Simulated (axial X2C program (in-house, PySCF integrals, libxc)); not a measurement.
Which molecule has these constants?

Calculated with an in-house all-electron X2C program for linear molecules (integrals from PySCF), spin-free (one-electron X2C) or two-component (2c: spin–orbit coupling with atomic mean-field Coulomb and Gaunt terms, which also bring small scalar terms), in Dyall basis sets with cores contracted in-house; open shells are unrestricted.

A two-component PBE0 calculation in a Dyall 3-zeta basis gave Re = 3.524 Å, ωe = 190.8 cm⁻¹, De = 0.62 eV, dipole magnitude 3.95 D, Ω = 0.

**Question.** Which molecule is it?
A. LiFr
B. LiH
C. LiRb
D. LiK
E. LiNa

**Answer.** C. The others have LiH 1.597 Å and 1409.0 cm⁻¹ (Ω = 0); LiK 3.378 Å and 206.9 cm⁻¹ (Ω = 0); LiNa 2.919 Å and 253.7 cm⁻¹ (Ω = 0); LiFr 3.717 Å and 180.6 cm⁻¹ (Ω = 0).

Each entry is the lowest single determinant of a limited PBE0 search at one distance. De goes to single-determinant-based atoms at the same level (for ions the charge split of lowest energy) and is withheld (n/a) where an atom does not fit its ground term or J level. Main or longest-lived isotopes.

Cost: 5 timed runs behind this (inputs of 2 atoms) needed 0.54 to 5.3 s of wall time each (median 2.3 s), on one thread of various Arm Neoverse and Intel Xeon processors. The hosts were shared with other jobs.
